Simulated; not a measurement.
Reactions of F₂GaH₃OSi (`[F][Ga]([F])[O][SiH3]`).

Calculated with an electronic-structure code (gas phase, PBE0-D4/def2-TZVP geometries, no zero-point term in ΔE). CBS: MP2 limit from def2 TZ/QZ plus the TZ coupled-cluster correction, frozen cores. This one scheme is used for every species. Double bonds are as drawn, so ΔE can hold a change between cis and trans. Functionals use def2-TZVPP. B3LYP here is the variant with VWN-RPA as its local correlation; programs differ in this. For Br, Ga, Ge, Se outer-core shells are correlated without core-valence functions, which leaves a few kJ/mol of doubt a bond. Scalar relativity is left out up to krypton. One conformer a species, not always the lowest.

| reaction | CCSD(T)/CBS(def2) (eV) |
| --- | --- |
| `[F][Ga]([F])[O][SiH3]` + `N[SiH2][SeH]` → `N[SiH2][Se][SiH3]` + `[OH][Ga]([F])[F]` | 0.29 |
| `[F][Ga]([F])[O][SiH3]` + H₂O → `[OH][Ga]([F])[O][SiH3]` + H–F | ? |
| `[F][Ga]([F])[O][SiH3]` + `C[NH][GeH3]` → `C[NH][Ga]([F])[F]` + `[SiH3][O][GeH3]` | -0.21 |
| `[F][Ga]([F])[O][SiH3]` + `C[Se][BH][AlH2]` → `C[Se][Ga]([F])[F]` + `[AlH2][BH]O[SiH3]` | -0.58 |
| `[F][Ga]([F])[O][SiH3]` + H₂S → `[F][Ga]([F])[SH]` + `O[SiH3]` | ? |
| `[F][Ga]([F])[O][SiH3]` + H–F → `[F][Ga]([F])[F]` + `O[SiH3]` | 0.03 |
| `[F][Ga]([F])[O][SiH3]` + `O[Si](O)(F)O[SiH3]` → `O[Si](F)(O[SiH3])O[SiH3]` + `[OH][Ga]([F])[F]` | -0.08 |
| `[F][Ga]([F])[O][SiH3]` + `OB(F)Br` → `[F][Ga]([F])[Br]` + `OB(F)O[SiH3]` | -1.16 |
| `[F][Ga]([F])[O][SiH3]` + `CC[Si]O` → `CC[Si]O[SiH3]` + `[OH][Ga]([F])[F]` | 0.03 |
| `[F][Ga]([F])[O][SiH3]` + `C/N=C/Cl` → `[SiH3]/N=C/Cl` + `C[O][Ga]([F])[F]` | ? |

Task: Fill in the missing values. (Estimate.)

Result: the program gave: `[F][Ga]([F])[O][SiH3]` + H₂O → `[OH][Ga]([F])[O][SiH3]` + H–F: +0.15 eV; `[F][Ga]([F])[O][SiH3]` + H₂S → `[F][Ga]([F])[SH]` + `O[SiH3]`: -0.28 eV; `[F][Ga]([F])[O][SiH3]` + `C/N=C/Cl` → `[SiH3]/N=C/Cl` + `C[O][Ga]([F])[F]`: +0.99 eV.

Largest T1 diagnostic: 0.015, for `[F][Ga]([F])[F]`.

Wall-clock times of runs on species here (2 to 14 atoms): PBE0-D4/def2-TZVPP single point (27 runs), 0.15 to 7 s each on 2 to 4 threads, plus one NVIDIA H100 GPU for one of the runs; PBE0-D4/def2-TZVP vibrational analysis (24 runs), 0.8 s to 5.2 min each on 2 to 4 threads. They ran on various AMD EPYC, Arm Neoverse and Intel Xeon processors (where recorded). Some hosts and some GPUs were shared with other jobs. The program was a development build.
